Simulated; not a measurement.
Consider the substitution at a C–C bond: `[AlH2][CH2]C(Cl)Cl` + HBr → `ClC(Cl)Br` + `[CH3][AlH2]`.

Computed with an electronic-structure code on PBE0-D4/def2-TZVP structures; ΔE is electronic, products minus reactants. CCSD(T)/CBS adds triple-zeta CCSD(T) − MP2 to the extrapolated MP2 energy (def2 sets, frozen cores). This one scheme is used for every species. DFT in def2-TZVPP. For Br outer-core shells are correlated without core-valence functions, which leaves a few kJ/mol of doubt a bond. Scalar relativity is left out up to krypton. Each species was taken in one conformer, which may not be the lowest. Close contacts that the SMILES don't draw, and that count in the energies: Cl···Al 2.53 Å in `[AlH2][CH2]C(Cl)Cl`.

| species | PBE energy (Eh) |
| --- | --- |
| `[AlH2][CH2]C(Cl)Cl` | -1241.48123 |
| HBr | -2574.36854 |
| `ClC(Cl)Br` | -3532.48576 |
| `[CH3][AlH2]` | -283.34047 |

(1) Work out ΔE.

Largest T1 diagnostic among the species: 0.010.

Results:

(1) ΔE = (-3532.48576) + (-283.34047) − (-1241.48123) − (-2574.36854) = 0.02354 Eh = +61.8 kJ/mol. CCSD(T)/CBS gives +65.9 kJ/mol.

In def2-TZVPP, CCSD(T) changes the Hartree–Fock value by +9.3 kJ/mol (the triples alone add +2.0 kJ/mol) and MP2 changes it by +6.8 kJ/mol. From PBE to PBE0 (25 % exact exchange), in def2-TZVPP and without D4, ΔE moves by +4.5 kJ/mol. The D4 term adds +6.4 kJ/mol with B3LYP and +3.8 kJ/mol with PBE0; it sums over pairs of atoms, weighted by their polarisabilities, and B3LYP, whose exchange is more repulsive, gets the larger term.

B3LYP here is the variant with VWN-RPA as its local correlation; programs differ in this.

Wall times of runs on species here (2 to 10 atoms): PBE0-D4/def2-TZVPP single point (4 runs), 0.5 to 4 s each; PBE0-D4/def2-TZVP relaxation (4 runs), 2.5 to 40 s each; CCSD(T)/def2-TZVPP single point (4 runs), 0.89 s to 2.5 min each; PBE0-D4/def2-TZVP vibrational analysis (3 runs), 3.5 to 36 s each. They ran on 2 to 4 threads of AMD EPYC 7R13 or Arm Neoverse V1 (where recorded). Some hosts were shared, and the program was a development build.
